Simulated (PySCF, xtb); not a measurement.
2,3,3,3-tetrafluoropropene (C₃H₂F₄), SMILES C=C(F)C(F)(F)F.

GFN2-xTB run with xtb at its own geometry gives an orbital gap of 5.22 eV and a dipole moment of 3.18 D.

Coordinates come from a B3LYP-D3(BJ)/def2-SVP optimisation.

**Question.** What does PySCF with PBE/def2-TZVP give? (An estimate is asked for; the answer gives what the named calculation found.)

**Answer.** gap 5.40 eV (levels -7.19 and -1.79 eV), dipole 1.90 D.
